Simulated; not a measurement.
Polarisabilities and homonuclear dispersion coefficients (atomic units). Level of theory: scalar-relativistic Kohn-Sham, LB94 model potential, spin-polarised, spherical densities, finite nucleus; open shells are filled with parallel spins first (spin-orbit coupling, left out, can overturn this in heavy ions); Fermi nuclear charge, rms radius of each element as measured or else 0.836 A^(1/3) + 0.57 fm (a radial shooting solver on a logarithmic mesh with Libxc functionals). Response by self-consistent Sternheimer equations with the Hartree and adiabatic LDA kernel, the relativistic mass of each level held fixed and spin-orbit coupling left out. For heavy and open-shell atoms this level of theory can miss by tens of per cent. "Uncoupled" leaves out the induced potential. Quadrupole and octupole values are given only where no p, d or f shell is open.

| species | configuration | alpha1 (bohr^3) | alpha1, uncoupled | alpha2 (bohr^5) | alpha3 (bohr^7) | C6 | C8 | recommended alpha1 |
|---|---|---|---|---|---|---|---|---|
| Br | [Ar] 3d10 4s2 4p5 | 20.37 | 31.16 | - | - | 161.1 | - | 21 +/- 1 |
| Ir | [Xe] 4f14 5d7 6s2 | 37.62 | 77.11 | - | - | 386.2 | - | 54 +/- 7 |
| Tc | [Kr] 4d5 5s2 | 61.00 | 118.8 | - | - | 639.7 | - | 79 +/- 10 |
| W | [Xe] 4f14 5d4 6s2 | 54.81 | 110.8 | - | - | 623.6 | - | 68 +/- 15 |
| Mo+ | [Kr] 4d5 | 19.34 | 28.24 | - | - | 125.3 | - | - |
| Rf2+ | [Rn] 5f14 7s2 | 23.86 | 41.10 | 393.7 | 1511 | 198.4 | 7448 | - |

Recommended values: Schwerdtfeger and Nagle, table of static dipole polarisabilities (2023 update), measured or computed.

Cost: 6 timed runs behind this took 0.83 to 2.8 s of wall time each (median 1.5 s), on one thread (processor not recorded).
